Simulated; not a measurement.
Geometry optimisation, RKS revPBE/6-31G* in the program.

The input (input.yaml):

```yaml
crystal:
  periodic: [false, false, false]
  atoms:
    - { symbol: Al, position_ang: [0.006461, 0.751578, -0.481494] }
    - { symbol: H, position_ang: [0.035736, 0.014134, 2.180888] }
    - { symbol: C, position_ang: [1.760572, 0.011592, -1.008119] }
    - { symbol: H, position_ang: [1.723748, -1.080221, -1.174339] }
    - { symbol: H, position_ang: [2.099582, 0.468435, -1.958027] }
    - { symbol: H, position_ang: [2.544144, 0.21679, -0.257372] }
    - { symbol: C, position_ang: [-1.753096, 0.029668, -1.011936] }
    - { symbol: H, position_ang: [-1.89027, -1.009314, -0.657249] }
    - { symbol: H, position_ang: [-2.591868, 0.630302, -0.619036] }
    - { symbol: H, position_ang: [-1.854518, -0.001636, -2.113568] }
    - { symbol: F, position_ang: [0.021492, 2.172192, 0.439769] }
    - { symbol: H, position_ang: [0.035017, 0.69458, 1.970983] }
basis:
  gaussian: { orbitals: "6-31G*" }
hamiltonian:
  xc: revpbe
relax:
  f_tol: 0.03
  max_steps: 50
output:
  orbitals: {}
```

Run as:

```bash
$ dft run input.yaml --threads 1 --pin off --max-ram 2048MiB --backend cpu --events-out ev --progress --plain --runs-dir out
```

Problem. Where does it end, and by what steps?

Solution. It converged. The force dipped under the threshold on the way, but the program's further checks kept it going. After 20 steps the energy has fallen by 0.126 eV; H2 moved furthest, 1.41 Å.

```json
{"step": "0", "energy less start (eV)": "0.0000", "largest force component (eV/Å)": "1.519", "accepted": "yes"}
{"step": "1", "energy less start (eV)": "-0.0806", "largest force component (eV/Å)": "0.236", "accepted": "yes"}
{"step": "2", "energy less start (eV)": "-0.0982", "largest force component (eV/Å)": "0.299", "accepted": "yes"}
{"step": "3", "energy less start (eV)": "-0.1070", "largest force component (eV/Å)": "0.245", "accepted": "yes"}
{"step": "4", "energy less start (eV)": "-0.1088", "largest force component (eV/Å)": "0.184", "accepted": "yes"}
{"step": "5", "energy less start (eV)": "-0.1110", "largest force component (eV/Å)": "0.071", "accepted": "yes"}
{"step": "6", "energy less start (eV)": "-0.1127", "largest force component (eV/Å)": "0.048", "accepted": "yes"}
{"step": "7", "energy less start (eV)": "-0.1142", "largest force component (eV/Å)": "0.130", "accepted": "yes"}
{"step": "8", "energy less start (eV)": "-0.1095", "largest force component (eV/Å)": "0.629", "accepted": "no"}
{"step": "9", "energy less start (eV)": "-0.1188", "largest force component (eV/Å)": "0.038", "accepted": "yes"}
{"step": "10", "energy less start (eV)": "-0.1190", "largest force component (eV/Å)": "0.035", "accepted": "yes"}
{"step": "11", "energy less start (eV)": "-0.1078", "largest force component (eV/Å)": "0.664", "accepted": "no"}
{"step": "12", "energy less start (eV)": "-0.1207", "largest force component (eV/Å)": "0.010", "accepted": "yes"}
{"step": "13", "energy less start (eV)": "-0.1213", "largest force component (eV/Å)": "0.113", "accepted": "yes"}
{"step": "14", "energy less start (eV)": "-0.1222", "largest force component (eV/Å)": "0.081", "accepted": "yes"}
{"step": "15", "energy less start (eV)": "-0.1231", "largest force component (eV/Å)": "0.107", "accepted": "yes"}
{"step": "16", "energy less start (eV)": "-0.1240", "largest force component (eV/Å)": "0.091", "accepted": "yes"}
{"step": "17", "energy less start (eV)": "-0.1250", "largest force component (eV/Å)": "0.008", "accepted": "yes"}
{"step": "18", "energy less start (eV)": "-0.1253", "largest force component (eV/Å)": "0.017", "accepted": "yes"}
{"step": "19", "energy less start (eV)": "-0.1246", "largest force component (eV/Å)": "0.143", "accepted": "no"}
{"step": "20", "energy less start (eV)": "-0.1257", "largest force component (eV/Å)": "0.024", "accepted": "yes"}
```

```xyz
12
Properties=species:S:1:pos:R:3
Al 0.006 0.634 -0.657
H 0.036 0.423 3.531
C 1.764 -0.002 -1.297
H 1.694 -0.963 -1.839
H 2.217 0.734 -1.991
H 2.477 -0.130 -0.462
C -1.762 -0.015 -1.255
H -1.937 -1.052 -0.909
H -2.590 0.607 -0.872
H -1.833 -0.035 -2.359
F 0.029 1.857 0.510
H 0.036 0.840 2.909
```

Whether the end is a true minimum wasn't checked by a vibrational analysis.

Time of the run: 52 s on 1 thread of Arm Neoverse V2, on a shared host, peak memory 0.13 GiB.
